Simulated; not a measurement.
Values are calculated unless marked as measured or tabulated.
All-electron atom: Tl2+ in [Xe] 4f14 5d9 6s1 6p1 (not the ground configuration). Code: a radial shooting solver on a logarithmic mesh with Libxc functionals. Model: Dirac Kohn-Sham, RPBE, spin-unpolarised, spherical densities, point nucleus; open shells fill j = l - 1/2 first.

Unscreened Slater integrals over Kohn-Sham orbitals (cm^-1). Large and small components are both included. Empty in this configuration: 6p3/2.

integral          value
F0(6p1/2,6p1/2)   75280
F0(6p1/2,6s1/2)   81235
G1(6p1/2,6s1/2)   54014
F0(6p1/2,5d5/2)   91356
G3(6p1/2,5d5/2)   12847
F0(6p1/2,5d3/2)   91804
G1(6p1/2,5d3/2)   14554
F0(6p1/2,6p3/2)   71404
G2(6p1/2,6p3/2)   37809
F0(6s1/2,6s1/2)   89385
F0(6s1/2,5d5/2)  104970
G2(6s1/2,5d5/2)   24042
F0(6s1/2,5d3/2)  105660
G2(6s1/2,5d3/2)   22072
F0(6s1/2,6p3/2)   76154
G1(6s1/2,6p3/2)   45000
F0(5d5/2,5d5/2)  147080
F2(5d5/2,5d5/2)   76805
F4(5d5/2,5d5/2)   51174
F0(5d5/2,5d3/2)  149500
F2(5d5/2,5d3/2)   78027
G2(5d5/2,5d3/2)   77905
G4(5d5/2,5d3/2)   51942
F0(5d5/2,6p3/2)   83839
F2(5d5/2,6p3/2)   26627
G1(5d5/2,6p3/2)   10549
G3(5d5/2,6p3/2)  8958.3
F0(5d3/2,5d3/2)  152050
F2(5d3/2,5d3/2)   79461
F0(5d3/2,6p3/2)   84188
F2(5d3/2,6p3/2)   25775
G1(5d3/2,6p3/2)  9353.7
G3(5d3/2,6p3/2)  8176.8
F0(6p3/2,6p3/2)   68227
F2(6p3/2,6p3/2)   37174

The run behind this took 0.19 s on one thread (processor not recorded).
